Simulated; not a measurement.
Reactions of C2H7BO2 (`OBCCO`).

Gas-phase electronic energies from the program, PBE0-D4/def2-TZVP geometries. CCSD(T)/CBS is the MP2 limit (def2-TZVPP, def2-QZVPP) plus CCSD(T) − MP2 in def2-TZVPP, frozen cores. This one scheme is used for every species. Functionals use def2-TZVPP. def2 core potentials past Kr. For As, Te outer-core shells are correlated without core-valence functions, which leaves a few kJ/mol of doubt a bond. Scalar relativity is left out up to krypton. One conformer a species, not always the lowest.

```
                                               reaction  CCSD(T)/CBS(def2) (kJ/mol)
                       `OBCCO` + `CC` → `CCCBO` + CH₃OH                           ?
              `OBCCO` + `N[AsH2]` → `OCN[AsH2]` + `CBO`                          -5
              `OBCCO` + `C=C(N)S` → `C=C(N)SBO` + `CCO`                         -93
                    `OBCCO` + `N#CO` → `N#COBO` + `CCO`                        -125
                     `OBCCO` + H₂Te → `OB[TeH]` + `CCO`                           ?
`OBCCO` + `[SiH3]N[SiH3]` → `OBN([SiH3])[SiH3]` + `CCO`                        -112
                        `OBCCO` + HCl → `OBCCl` + CH₃OH                          22
                         `OBCCO` + HCl → `OBCCCl` + H₂O                           ?
                        `OBCCO` + `BS` → `BSCO` + `CBO`                          -5
```

(1) Fill in the missing values. (Best estimate.)

Largest T1 diagnostic: 0.015, for `BS`.

Results:

(1) The program gave: `OBCCO` + `CC` → `CCCBO` + CH₃OH: +11.3 kJ/mol; `OBCCO` + H₂Te → `OB[TeH]` + `CCO`: -49.4 kJ/mol; `OBCCO` + HCl → `OBCCCl` + H₂O: -33.8 kJ/mol.

Wall times of runs on species here (2 to 14 atoms): PBE0-D4/def2-TZVPP single point (22 runs), 0.2 to 6.5 s each on 2 to 4 threads; CCSD(T)/def2-TZVPP single point (22 runs), 0.25 s to 5.2 min each on 2 to 4 threads, plus one NVIDIA H100 GPU for one of the runs. They ran on various AMD EPYC, Arm Neoverse and Intel Xeon processors (where recorded). Some hosts and some GPUs were shared, so the times are rough. The program was a development build.
